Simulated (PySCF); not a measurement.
# Assigning NMR signals

Geometry (Å), atoms numbered from 1 in this order:
```xyz
24

C    -2.469    0.728    0.412
C    -1.879   -0.489   -0.302
C    -2.681   -0.848   -1.547
O    -0.544   -0.255   -0.737
C     0.398   -0.203    0.277
C     0.924    1.096    0.769
C     1.809    0.210   -0.094
Si    3.326   -0.716    0.563
C     2.052    0.632   -1.469
O     3.084    0.360   -2.035
H    -2.458    1.587   -0.255
H    -3.495    0.522    0.704
H    -1.893    0.967    1.303
H    -1.876   -1.346    0.394
H    -2.225   -1.698   -2.048
H    -2.687   -0.006   -2.233
H    -3.703   -1.099   -1.276
H     0.312   -1.021    0.994
H     0.543    1.997    0.310
H     1.189    1.198    1.811
H     3.531   -1.928   -0.221
H     3.005   -1.073    1.952
H     4.468    0.190    0.540
H     1.256    1.213   -1.967
```

Level of theory: geometry: GFN2-xTB, shielding tensors at PBE0/pcSseg-1 (GIAO), in PySCF 2.14.0 with density-fitted response routines (one conformer, no relativistic terms, averaged over atoms made equivalent by symmetry, fast rotation or ring inversion, no solvent).

Chemical shifts δ = σref − σ; $^{13}$C and $^{1}$H vs TMS, all at this level.

(1) Assign these signals to the numbered atoms. $^{13}$C{$^{1}$H} NMR (computed): δ 210.6 (CH), 78.5 (CH), 67.1 (CH), 26.1 (C), 25.8 (CH3), 23.3 (CH3), 22.4 (CH2).

(2) Assign these signals to the numbered atoms. $^{1}$H NMR (600 MHz, computed): δ 9.47 (s, 1H), 3.83 (s, 3H), 3.72 (m, 1H), 3.39 (m, 1H), 1.58 (m, 1H), 1.28 (d, 3H), 1.25 (d, 3H), 1.11 (m, 1H).

Results:

(1) 
```tsv
δ (ppm)	atoms	environment	reason
210.6	C9	aldehyde carbonyl carbon	low-lying n→π* states of the double bond to the heteroatom give a large paramagnetic term (-274 ppm)
78.5	C2	sp3 CH bonded to O	pulled downfield by the heteroatom
67.1	C5	three-membered-ring carbon	the inductive effect lowers its shielding
26.1	C7	three-membered-ring carbon	–
25.8	C3	methyl carbon	saturated and bonded to C and H only
23.3	C1	methyl carbon	–
22.4	C6	three-membered-ring carbon	carbons of three-membered rings are unusually shielded
```

C7 and C3; C1 and C6 lie closer than the usual error of such a calculation, so a measured spectrum could show them in the other order.

(2) 
9.47 → H24, hydrogen on an aldehyde carbonyl carbon: deshielded by the polar, anisotropic C=O bond
3.83 → H21/H22/H23, hydrogen on a silicon bonded to C
3.72 → H14, hydrogen on an sp3 CH bonded to O: its carbon carries O, which withdraws density
3.39 → H18, hydrogen on a three-membered-ring carbon: its carbon carries O, an electronegative neighbour
1.58 → H19, hydrogen on a three-membered-ring carbon
1.28 → H11/H12/H13, hydrogen on a methyl carbon
1.25 → H15/H16/H17, hydrogen on a methyl carbon
1.11 → H20, hydrogen on a three-membered-ring carbon: cyclopropane-type protons are shielded by the ring

H21/H22/H23 and H14; H11/H12/H13 and H15/H16/H17 lie closer than the usual error of such a calculation, so a measured spectrum could show them in the other order.

Shifts are as computed. Against solution values, carbons near 30 ppm lie about +3 ppm off and those near 130 ppm about +5 ppm. Of 1309 compounds with measured shifts, 239 miss one by over three times the rms of a fit or turn the order of signals round; such compounds aren't used in these exercises. No couplings were computed; multiplicities are counted from neighbouring protons, with m where these are inequivalent, close in shift, in a saturated or five-membered ring or joined by F or P, and br s for small geminal =CH2 splittings.

Cost: the PBE0/pcSseg-1 NMR shielding run behind this (24 atoms in its input) took 66 s (wall time) on one thread of Arm Neoverse V2, with a peak memory of 1.2 GiB. The host was shared, so the time is rough.
